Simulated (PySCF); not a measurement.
Ga(F)2(OH)(SH2) (F2GaH3OS), SMILES S.[OH][Ga]([F])[F] (of its parts, which are bonded in the computed structure), neutral, multiplicity 1. Atoms are numbered in the order given.

```xyz
8

Ga     0.4260     0.1812    -0.2085
F      1.0039     1.5392     0.7370
F      1.1946    -1.3699     0.1048
O     -0.2662     0.4561    -1.8290
H     -0.1679     1.3644    -2.1323
S     -1.7066    -0.5945     0.9336
H     -2.2422    -0.8177    -0.2893
H     -1.1478    -1.8256     1.0041
```

Geometry: PBE0-D3(BJ)/def2-SVP. The structure was generated by enumeration; whether it is a known compound was not checked. Other conformers were not sampled.

Calculation: PBE0/pcSseg-1 (PySCF).

GIAO shieldings, no solvent; atoms listed in one row are averaged. δ = σ(ref) − σ: ¹⁹F against CFCl3 (σ = 167.2 ppm); ¹⁷O against H2O (σ = 334.2 ppm); ¹H against TMS (σ = 31.56 ppm); ³³S against H2S (σ = 716.7 ppm), references at their B3LYP-D3(BJ)/def2-TZVP geometries, non-relativistic.

Computed chemical shifts:
```tsv
nucleus	atoms	count	δ (ppm)
¹⁹F	F3	1	-174.9
¹⁹F	F2	1	-195.3
¹⁷O	O4	1	33.9
¹H	H8	1	3.54
¹H	H7	1	3.28
¹H	H5	1	1.47
³³S	S6	1	51.1
```
